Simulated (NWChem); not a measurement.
Molecule: BNH₃F₃; SMILES of its parts FB(F)F.N

```xyz
8

B      0.0000     0.0000    -0.2327
F     -0.2829     1.3024    -0.5459
F     -0.9865    -0.8962    -0.5459
F      1.2694    -0.4062    -0.5459
N      0.0000     0.0000     1.4828
H      0.2428    -0.9243     1.8409
H     -0.9219     0.2519     1.8409
H      0.6791     0.6724     1.8409
```
Atoms are numbered in this order, from 1.

Program: NWChem. Coordinates come from a B3LYP/6-31G* (spherical d) optimisation.

### Question
Among these, which level gives the lowest value of “orbital gap (eV)”?
A. Hartree-Fock/cc-pVTZ
B. Hartree-Fock/aug-cc-pVDZ
C. Hartree-Fock/cc-pVDZ

### Answer
B, Hartree-Fock/aug-cc-pVDZ. Values: Hartree-Fock/aug-cc-pVDZ 15.42; Hartree-Fock/cc-pVTZ 17.61; Hartree-Fock/cc-pVDZ 18.42
